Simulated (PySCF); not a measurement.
Members of one family of related compounds. Computed, not measured: TDDFT PBE0/def2-SVPD, vertical, gas phase, core orbitals frozen in the response in PySCF 2.14.0, density-fitted response routines. Geometries: PBE0-D3(BJ)/def2-SVP; one conformer of each isolated species. Triplets are in the Tamm–Dancoff approximation. Atoms past krypton carry core potentials; spin–orbit coupling is left out.

Problem. Rank by computed lowest singlet excitation energy, lowest first.
A. `[CH3][Ge]([CH3])([CH3])[C]#N` (Ge(CN)Me3)
B. `[CH3][Ge]([CH3])([CH3])[Cl]` (GeClMe3)
C. `[CH3][Ge]([CH3])([CH3])[I]` (GeIMe3)
D. `C[CH2][Ge]([CH3])([CH3])[CH3]` (GeEtMe3)
E. `[CH3][Ge]([CH3])([CH3])[OH]` (Ge(OH)Me3)
F. `[CH3][Ge]([CH3])([CH3])[C](F)(F)F` (Ge(CF3)Me3)
G. `[H][Ge]([CH3])([CH3])[CH3]` (GeHMe3)

Solution. C (5.47 eV), E (6.76 eV), D (7.02 eV), A (7.20 eV), B (7.34 eV), G (7.75 eV), F (7.96 eV).

| SMILES | S1 (eV) | HOMO (eV) | α (au) | T1 (eV) | f (S1) | S1 mainly |
| --- | --- | --- | --- | --- | --- | --- |
| [CH3][Ge]([CH3])([CH3])[I] | 5.47 | -7.14 | 104.9 | 5.03 | 0.011 | H-1/H→L (99%) |
| [CH3][Ge]([CH3])([CH3])[OH] | 6.76 | -7.81 | 71.8 | 6.47 | 0.058 | H→L (92%) |
| C[CH2][Ge]([CH3])([CH3])[CH3] | 7.02 | -7.63 | 93.0 | 6.90 | 0.020 | H→L (97%) |
| [CH3][Ge]([CH3])([CH3])[C]#N | 7.20 | -8.86 | 80.9 | 5.89 | 0.000 | H-1/H→L+1/L+2 (≥62%) |
| [CH3][Ge]([CH3])([CH3])[Cl] | 7.34 | -8.19 | 81.6 | 6.89 | 0.072 | H-1/H→L+1 (55%) |
| [H][Ge]([CH3])([CH3])[CH3] | 7.75 | -8.33 | 69.9 | 7.57 | 0.052 | H-1/H→L (≥92%) |
| [CH3][Ge]([CH3])([CH3])[C](F)(F)F | 7.96 | -8.68 | 81.2 | 7.79 | 0.003 | H→L (99%) |

H and L stand for HOMO and LUMO. A slash joins orbitals within 0.01 eV of each other, whose weights are summed (≥ marks a lower bound).

- `[CH3][Ge]([CH3])([CH3])[I]`: Löwdin shares by element: HOMO (one of a set within 0.03 eV) iodine 86%, germanium 7%; LUMO iodine 50%, germanium 25%, carbon 12% or more.
- `[CH3][Ge]([CH3])([CH3])[OH]`: Löwdin shares by element: HOMO oxygen 40%, carbon 33% or more, germanium 13%; LUMO germanium 27%, oxygen 13%, hydrogen 9% or more, carbon 8% or more (atoms not listed hold the other 43%).
- `C[CH2][Ge]([CH3])([CH3])[CH3]`: Löwdin shares by element: HOMO carbon 50% or more, germanium 19% (atoms not listed hold the other 32%); LUMO carbon 22% or more, germanium 20% (atoms not listed hold the other 59%).
- `[CH3][Ge]([CH3])([CH3])[C]#N`: Löwdin shares by element: HOMO (one of a set within 0.03 eV) carbon 41% or more, germanium 16%, nitrogen 15% (atoms not listed hold the other 29%); LUMO carbon 30% or more, germanium 24% (atoms not listed hold the other 46%).
- `[CH3][Ge]([CH3])([CH3])[Cl]`: Löwdin shares by element: HOMO (one of a set within 0.03 eV) chlorine 55%, carbon 25% or more, germanium 12%; LUMO carbon 27%, germanium 24% (atoms not listed hold the other 48%).
- `[H][Ge]([CH3])([CH3])[CH3]`: Löwdin shares by element: HOMO (one of a set within 0.03 eV) carbon 53% or more, germanium 22%, hydrogen 5% or more (atoms not listed hold the other 21%); LUMO carbon 30%, germanium 29% (atoms not listed hold the other 42%).
- `[CH3][Ge]([CH3])([CH3])[C](F)(F)F`: Löwdin shares by element: HOMO carbon 24% or more, fluorine 23% or more, germanium 18% (atoms not listed hold the other 35%); LUMO carbon 29% or more, germanium 22% (atoms not listed hold the other 49%).

Without π bonds the low states are Rydberg-like; a valence basis with one diffuse set may place them up to an eV too high.

Time and hardware: 7 timed runs behind this (TDDFT PBE0/def2-SVPD; inputs of 14 to 20 atoms) took 39 s to 3.5 min of wall time each (median 71 s), on one thread of various Arm Neoverse and Intel Xeon processors. The hosts were shared with other jobs.
